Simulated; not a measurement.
Reactions of GaH5Si (`[SiH3][GaH2]`).

Computed with an electronic-structure code on PBE0-D4/def2-TZVP structures; ΔE is electronic, products minus reactants. CBS: MP2 limit from def2 TZ/QZ plus the TZ coupled-cluster correction, frozen cores. This one scheme is used for every species. Functionals use def2-TZVPP. def2 core potentials past Kr. For Ga, Sc, Se, Sn, Te outer-core shells are correlated without core-valence functions, which leaves a few kJ/mol of doubt a bond. Scalar relativity is left out up to krypton. Each species was taken in one conformer, which may not be the lowest.

```json
{"reaction": "`[SiH3][GaH2]` + `C=CS` → `C=CS[SiH3]` + `[GaH3]`", "PBE-D4 (eV)": "-0.28", "PBE0-D4 (eV)": "-0.32", "CCSD(T)/CBS(def2) (eV)": "-0.37"}
{"reaction": "`[SiH3][GaH2]` + `[OH][Sc]([Cl])[Cl]` → `[SiH3][O][Sc]([Cl])[Cl]` + `[GaH3]`", "PBE-D4 (eV)": "-0.69", "PBE0-D4 (eV)": "-0.76", "CCSD(T)/CBS(def2) (eV)": "-0.94"}
{"reaction": "`[SiH3][GaH2]` + `N[SiH2][SiH2]F` → `N[SiH2][SiH2][SiH3]` + `[F][GaH2]`", "PBE-D4 (eV)": "0.16", "PBE0-D4 (eV)": "0.21", "CCSD(T)/CBS(def2) (eV)": "0.29"}
{"reaction": "`[SiH3][GaH2]` + `[OH][Sn][F]` → `[F][Sn][O][SiH3]` + `[GaH3]`", "PBE-D4 (eV)": "-0.71", "PBE0-D4 (eV)": "-0.81", "CCSD(T)/CBS(def2) (eV)": "-0.95"}
{"reaction": "`[SiH3][GaH2]` + `B1CN1` → `[GaH2][N]1BC1` + SiH₄", "PBE-D4 (eV)": "-0.41", "PBE0-D4 (eV)": "-0.44", "CCSD(T)/CBS(def2) (eV)": "-0.59"}
{"reaction": "`[SiH3][GaH2]` + `C[SeH]` → `C[Se][GaH2]` + SiH₄", "PBE-D4 (eV)": "-0.97", "PBE0-D4 (eV)": "-0.99", "CCSD(T)/CBS(def2) (eV)": "-1.08"}
{"reaction": "`[SiH3][GaH2]` + `O[SiH2][SiH3]` → `O[SiH]([SiH3])[GaH2]` + SiH₄", "PBE-D4 (eV)": "-0.02", "PBE0-D4 (eV)": "0.00", "CCSD(T)/CBS(def2) (eV)": "0.00"}
{"reaction": "`[SiH3][GaH2]` + `CC(N)S` → `CC(S)N[SiH3]` + `[GaH3]`", "PBE-D4 (eV)": "-0.24", "PBE0-D4 (eV)": "-0.28", "CCSD(T)/CBS(def2) (eV)": "-0.36"}
{"reaction": "`[SiH3][GaH2]` + `SC1CO1` → `[SiH3]SC1CO1` + `[GaH3]`", "PBE-D4 (eV)": "-0.33", "PBE0-D4 (eV)": "-0.36", "CCSD(T)/CBS(def2) (eV)": "-0.40"}
{"reaction": "`[SiH3][GaH2]` + H₂Te → `[SiH3][TeH]` + `[GaH3]`", "PBE-D4 (eV)": "-0.34", "PBE0-D4 (eV)": "-0.38", "CCSD(T)/CBS(def2) (eV)": "-0.42"}
```

Largest T1 diagnostic: 0.018, for `[OH][Sn][F]`.

Wall times of runs on species here (3 to 14 atoms): PBE-D4/def2-TZVPP single point (24 runs), 0.3 to 12 s each on 2 to 4 threads; PBE0-D4/def2-TZVPP single point (24 runs), 0.25 to 6.5 s each on 2 to 4 threads; PBE0-D4/def2-TZVP relaxation (24 runs), 1.4 s to 1.8 min each on 2 to 4 threads; CCSD(T)/def2-TZVPP single point (24 runs), 0.75 s to 9 min each on 2 to 4 threads, plus one NVIDIA H100 GPU for 2 of the runs; PBE0-D4/def2-TZVP vibrational analysis (20 runs), 1.5 s to 3.6 min each on 2 to 4 threads. They ran on various AMD EPYC, Arm Neoverse and Intel Xeon processors (where recorded). Some hosts and some GPUs were shared, and the program was a development build.
